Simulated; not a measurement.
Reactions of `C[CH2][Cd][NH2]`.

Isolated molecules relaxed with PBE0-D4/def2-TZVP; ΔE leaves out vibrations. CBS: MP2 limit from def2 TZ/QZ plus the TZ coupled-cluster correction, frozen cores. This one scheme is used for every species. Functionals use def2-TZVPP. Elements past krypton have def2 core potentials. For Cd, Ga outer-core shells are correlated without core-valence functions, which leaves a few kJ/mol of doubt a bond. Scalar relativity is left out up to krypton. One conformer a species, not always the lowest.

```csv
reaction,MP2/CBS(def2) (kcal/mol),PBE-D4 (kcal/mol),r2SCAN-D4 (kcal/mol)
`C[CH2][Cd][NH2]` + `NCS` → `[NH2][Cd][NH2]` + `CCCS`,-16.1,-13.8,-15.1
`C[CH2][Cd][NH2]` + `[NH2][AlH][OH]` → `[CH3][Al]([NH2])[OH]` + `[CH3][Cd][NH2]`,-15.2,-14.7,-15.6
`C[CH2][Cd][NH2]` + `[NH2][GaH][CH2]F` → `C[NH][GaH][CH2]F` + `[CH3][Cd][NH2]`,5.5,4.0,4.5
`C[CH2][Cd][NH2]` + `C[SiH](F)S` → `C[CH2][Cd][CH3]` + `N[SiH](F)S`,-12.0,-10.2,-11.1
```

Q: Give the CCSD(T)/CBS values in the same order. (An estimate is asked.)

A: Computed: -15.8, -15.0, 4.9, -11.4 kcal/mol.

Largest T1 diagnostic: 0.014, for `[NH2][Cd][NH2]`.

Wall-clock times of runs on species here (7 to 12 atoms): PBE-D4/def2-TZVPP single point (12 runs), 1.1 to 3.4 s each; PBE0-D4/def2-TZVP vibrational analysis (10 runs), 32 s to 5.5 min each. They ran on 2 to 4 threads of various Arm Neoverse and Intel Xeon processors (where recorded). Some hosts were shared, and the program was a development build.
